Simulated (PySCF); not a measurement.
C$_{2}$ClO$_{2}$Pt, charge +1, singlet, at a GFN2-xTB geometry (such geometries of metal compounds can be far from the true shape) (the multiplicity is a formal guess) (core potentials on Pt).

PySCF was given this input:
```python
from pyscf import gto, scf

mol = gto.M(
    atom='''
Pt   -0.100349   -0.078233    0.007090
Cl   -1.702310   -1.327132    0.120268
O     0.411658    2.551488   -1.398420
C     0.315076    1.582711   -0.843089
O     2.688103   -0.134894    1.179423
C     1.679659   -0.027603    0.702162
''',
    basis='def2-sv(p)',
    ecp={'Pt': 'def2-sv(p)'},
    charge=1,
    spin=0,
    verbose=4,
)

mf = scf.RHF(mol)
mf = mf.density_fit(auxbasis='def2-universal-jkfit')
mf.kernel()
mf.analyze()
```

### Question
Estimate the number of basis functions that DF-HF/def2-SV(P) run with PySCF returns for this input.

### Answer
99

### Question
Give the HOMO-LUMO gap at the level DF-HF/def2-SV(P).

### Answer
11.21 eV

### Question
Give the nuclear repulsion energy at the level DF-HF/def2-SV(P).

### Answer
324.6359 Eh
